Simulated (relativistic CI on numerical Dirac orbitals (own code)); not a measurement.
**Level scheme of Rf42+**

These numbers are calculated, not measured: Dirac-Coulomb-Breit CI, KLI orbitals optimised for each configuration, QED by a radiative potential, unscaled Slater integrals (own radial code, finite nucleus).

CI space (outside the closed core [Kr]): 4d10 4f14 5s2, 4d10 4f14 5s 5p, 4d10 4f14 5s 5d, 4d10 4f14 5s 5f, 4d10 4f14 5p 5d, 4d10 4f14 5s 5g, 4d10 4f13 5s2 5p, 4d10 4f13 5s2 5d, 4d10 4f14 5s 6s, 4d10 4f14 5p 5g, 4d10 4f14 5d 5f, 4d10 4f14 5s 6p, 4d10 4f13 5s2 5f, 4d10 4f14 5s 6d, 4d9 4f14 5s2 5p, 4d10 4f13 5s2 6s, 4d10 4f14 5s 6f, 4d10 4f14 5p2, 4d10 4f13 5p3, 4d10 4f13 5p2 5d, 4d10 4f14 5d2, 4d10 4f13 5p 5d2, 4d10 4f13 5d3, 4d10 4f14 5f2, 4d10 4f13 5p 5f2, 4d10 4f13 5d 5f2, 4d10 4f14 5p 5f, 4d10 4f13 5p2 5f, 4d10 4f13 5p 5d 5f, 4d10 4f14 5g2, 4d10 4f13 5p 5g2, 4d10 4f13 5d 5g2, 4d10 4f14 5d 5g, 4d10 4f13 5p 5d 5g, 4d10 4f13 5d2 5g. Double excitations out of closed p, d and f shells are left out; levels of such configurations are missing from the list, as are those of other unlisted configurations, and high levels can miss mixing partners. These lack a partner that the ground configuration has and come out too high: 4d9 4f14 5s2 5p, 4d10 4f13 5s2 6s, 4d10 4f13 5s2 5f.

```
No.     Configuration  Term  J   E (eV)    %  Landé g  Lifetime (s)
  1     4d10 4f14 5s2    1S  0    0.000  100                       
  2   4d10 4f14 5s 5p   3P°  0   84.555  100                       
  3   4d10 4f14 5s 5p   3P°  1   91.286   72    1.351      3.14e-11
  4     4d10 4f14 5p2    3P  0  190.373   68               5.93e-12
  5   4d10 4f14 5s 5p   3P°  2  252.412  100    1.496      3.67e-08
  6   4d10 4f14 5s 5p   1P°  1  265.206   71    1.139      4.59e-13
  7     4d10 4f14 5p2    3P  1  351.747  100    1.497      6.02e-13
  8     4d10 4f14 5p2    1D  2  353.203   64    1.161      9.26e-13
  9  4d10 4f13 5s2 5p    3D  3  381.541   56    1.200      1.25e-08
 10  4d10 4f13 5s2 5p    3G  4  382.143   42    1.074      3.19e-03
 11   4d10 4f14 5s 5d    3D  1  401.251  100    0.495      3.57e-13
 12   4d10 4f14 5s 5d    3D  2  404.055   64    1.096      3.56e-13
 13  4d10 4f13 5s2 5p    3G  3  405.737   74    0.815      1.01e-07
 14  4d10 4f13 5s2 5p    3F  2  407.846   39    0.912      3.07e-12
 15   4d10 4f14 5s 5d    3D  3  431.138  100    1.330      1.41e-12
 16   4d10 4f14 5s 5d    1D  2  437.040   71    1.051      1.22e-12
 17   4d10 4f14 5p 5d   3F°  2  491.410   75    0.757      8.83e-12
 18   4d10 4f14 5p 5d   3D°  1  504.205   52    0.825      2.76e-13
 19     4d10 4f14 5p2    3P  2  520.823   64    1.317      3.13e-13
 20     4d10 4f14 5p2    1S  0  527.462   68               3.42e-13
 21   4d10 4f14 5p 5d   3P°  2  528.238   48    1.282      1.32e-12
 22   4d10 4f14 5p 5d   3F°  3  528.647   50    1.108      1.71e-12
 23  4d10 4f13 5s2 5p    3G  5  549.255  100    1.194      3.58e-08
 24  4d10 4f13 5s2 5p    1D  2  549.984   54    1.054      1.73e-09
 25  4d10 4f13 5s2 5p    1F  3  551.495   43    1.133      8.78e-09
 26  4d10 4f13 5s2 5p    3F  4  553.184   71    1.175      3.43e-08
 27  4d10 4f13 5s2 5p    3D  1  572.001  100    0.488      2.94e-09
 28  4d10 4f13 5s2 5p    3G  4  574.379   53    1.031      3.53e-08
 29  4d10 4f13 5s2 5p    3F  2  575.789   54    0.867      4.40e-09
 30  4d10 4f13 5s2 5p    3F  3  577.150   49    0.989      2.98e-08
 31   4d10 4f14 5s 5f   3F°  3  609.628   68    1.054      1.05e-12
 32   4d10 4f14 5s 5f   3F°  2  609.716  100    0.665      7.92e-13
 33   4d10 4f14 5s 5f   3F°  4  617.065   99    1.247      1.27e-12
 34   4d10 4f14 5s 5f   1F°  3  620.195   66    1.027      1.06e-12
 35   4d10 4f14 5p 5d   3D°  2  663.539   50    1.036      2.40e-13
 36   4d10 4f14 5p 5d   3P°  0  665.689  100               2.49e-13
 37   4d10 4f14 5p 5d   3P°  1  666.950   60    1.115      2.43e-13
 38   4d10 4f14 5p 5d   3F°  3  668.550   47    1.103      2.26e-13
 39   4d10 4f14 5p 5d   3F°  4  687.829   99    1.246      6.01e-13
 40   4d10 4f14 5p 5d   3P°  2  692.658   46    1.240      4.95e-13
 41  4d10 4f13 5s2 5d   3P°  2  696.377   63    1.344      4.04e-13
 42  4d10 4f13 5s2 5d   3H°  5  699.200   50    1.030      3.54e-13
 43   4d10 4f14 5p 5f    3G  3  700.540   73    0.820      8.53e-13
 44  4d10 4f13 5s2 5d   3F°  3  700.778   42    1.145      3.69e-13
 45  4d10 4f13 5s2 5d   3G°  4  702.110   45    1.068      3.51e-13
 46   4d10 4f14 5p 5d   3D°  3  702.268   58    1.190      3.46e-13
 47   4d10 4f14 5p 5d   1P°  1  704.072   65    1.050      4.38e-13
 48   4d10 4f14 5p 5f    3F  2  705.641   46    0.878      8.81e-13
 49   4d10 4f14 5s 6s    3S  1  710.310  100    1.997      1.37e-13
 50   4d10 4f14 5p 5f    3G  4  711.266   42    1.081      1.37e-12
 51   4d10 4f14 5p 5f    3D  3  711.493   53    1.197      1.09e-12
 52   4d10 4f14 5s 6s    1S  0  715.290  100               1.49e-13
 53  4d10 4f13 5s2 5d   3H°  4  723.122   85    0.830      3.55e-13
 54  4d10 4f13 5s2 5d   3P°  1  723.299   47    0.994      3.50e-13
 55  4d10 4f13 5s2 5d   3F°  2  724.333   58    0.845      3.72e-13
 56  4d10 4f13 5s2 5d   3G°  3  726.928   71    0.838      3.54e-13
 57  4d10 4f13 5s2 5d   3H°  6  728.470  100    1.161      1.36e-12
 58  4d10 4f13 5s2 5d   1D°  2  728.906   61    1.112      1.36e-12
 59  4d10 4f13 5s2 5d   3F°  4  731.670   62    1.151      1.35e-12
 60  4d10 4f13 5s2 5d   1F°  3  731.714   48    1.145      1.34e-12
 61  4d10 4f13 5s2 5d   3G°  5  732.392   82    1.160      1.34e-12
 62  4d10 4f13 5s2 5d   1P°  1  732.770   87    1.052      1.55e-13
 63     4f13 5p3(2P°)    3G  5  745.029   52    1.198              
 64     4f13 5p3(2P°)    3D  2  745.786   31    1.048              
 65     4f13 5p3(4S°)    3F  3  747.139   35    1.134              
 66     4f13 5p3(2P°)    3F  4  748.863   50    1.178              
 67  4d10 4f13 5s2 5d   3P°  0  749.384   99               1.46e-12
 68  4d10 4f13 5s2 5d   3D°  1  752.391   54    0.925      1.02e-12
 69  4d10 4f13 5s2 5d   3H°  5  753.587   50    1.025      1.37e-12
 70  4d10 4f13 5s2 5d   3D°  2  754.450   50    1.002      1.38e-12
```

Energies count from the lowest computed level; ° marks odd parity; lifetimes are radiative, by E1, M1, E2, M2, E3 decay to levels of this space only; some are left blank where a channel outside the calculation adds to the decay or the decay crosses a small, uncertain gap. Percentages are summed over parent terms; the parents shown are those of the largest component, closed shells are left out there.

The mean weight of the leading LS term, summed over parents, in these 70 levels is 67 %, and that of the leading jj configuration (from the same eigenvectors) 98 %, so jj coupling describes them better and the LS labels are nominal.

At this charge energies of transitions that change n are usually good to better than 1 %, and those within a shell (Δn = 0) to a few per cent.

LS names give the leading component of a level, which can be under half, so a name can repeat, a term be missing and a line seem to break the LS rules.

Time and hardware: the calculation behind this took 18 s of wall time on one thread of Arm Neoverse V1. The host was shared with other jobs.
